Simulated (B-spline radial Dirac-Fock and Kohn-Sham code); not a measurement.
## Magnetic form factor of the 6d shell of Th⁺

System: the Th⁺ ion, configuration [Rn] 6d3 (an excited configuration).

Input file task.json (cfg lists n, l and occupation; rrms is the nuclear radius in fm):

```json
{"items": [{
  "Z": 90,
  "q": 1,
  "cfg": [[1, 0, 2], [2, 0, 2], [2, 1, 6], [3, 0, 2], [3, 1, 6], [3, 2, 10], [4, 0, 2], [4, 1, 6], [4, 2, 10], [4, 3, 14], [5, 0, 2], [5, 1, 6], [5, 2, 10], [6, 0, 2], [6, 1, 6], [6, 2, 3]],
  "A": 232,
  "rrms": 5.7848,
  "do": ["scatter"],
  "s": [0.0, 0.05, 0.1, 0.15, 0.2, 0.25, 0.3, 0.35, 0.4, 0.45, 0.5, 0.6, 0.7, 0.8, 0.9, 1.0, 1.1, 1.2, 1.4, 1.6, 1.8, 2.0, 2.5, 3.0, 3.5, 4.0, 5.0, 6.0],
  "pz": [0, 0.1, 0.2, 0.3, 0.4, 0.5, 0.6, 0.8, 1.0, 1.2, 1.4, 1.6, 1.8, 2.0, 2.5, 3.0, 4.0, 5.0, 7.0, 10.0, 15.0, 20.0, 30.0, 40.0, 60.0, 100.0],
  "hv_scatter": [1000, 2000, 8047.8, 17479.3, 30000, 50000, 100000, 200000]
}]}
```

Command: `python xray_run.py task.json out`

Calculated with a radial finite-basis atomic code, using Dirac-Fock densities. ⟨j_K⟩ is the integral of the 6d radial density with the spherical Bessel function j_K(4πsr), s = sin θ/λ.

| s (Å⁻¹) | ⟨j0⟩ | ⟨j2⟩ | ⟨j4⟩ |
| --- | --- | --- | --- |
| 0 | 1.0000 | 0.0000 | 0.0000 |
| 0.05 | 0.8216 | 0.0684 | 0.0022 |
| 0.1 | 0.4534 | 0.1836 | 0.0234 |
| 0.15 | 0.1526 | 0.2269 | 0.0658 |
| 0.2 | 0.0029 | 0.1913 | 0.1027 |
| 0.25 | -0.0384 | 0.1254 | 0.1160 |
| 0.3 | -0.0305 | 0.0655 | 0.1073 |
| 0.35 | -0.0100 | 0.0247 | 0.0864 |
| 0.4 | 0.0073 | 0.0024 | 0.0622 |
| 0.45 | 0.0169 | -0.0063 | 0.0402 |
| 0.5 | 0.0197 | -0.0069 | 0.0228 |
| 0.6 | 0.0139 | 0.0009 | 0.0031 |
| 0.7 | 0.0048 | 0.0078 | -0.0021 |
| 0.8 | -0.0009 | 0.0099 | -0.0006 |
| 0.9 | -0.0027 | 0.0083 | 0.0026 |
| 1 | -0.0020 | 0.0054 | 0.0049 |
| 1.1 | -0.0003 | 0.0026 | 0.0059 |
| 1.2 | 0.0013 | 0.0006 | 0.0056 |
| 1.4 | 0.0028 | -0.0008 | 0.0034 |
| 1.6 | 0.0025 | -0.0002 | 0.0012 |

Radial moments of the shell: ⟨r²⟩ = 10.68, ⟨r⁴⟩ = 194.1, ⟨r⁶⟩ = 5597 in powers of bohr.
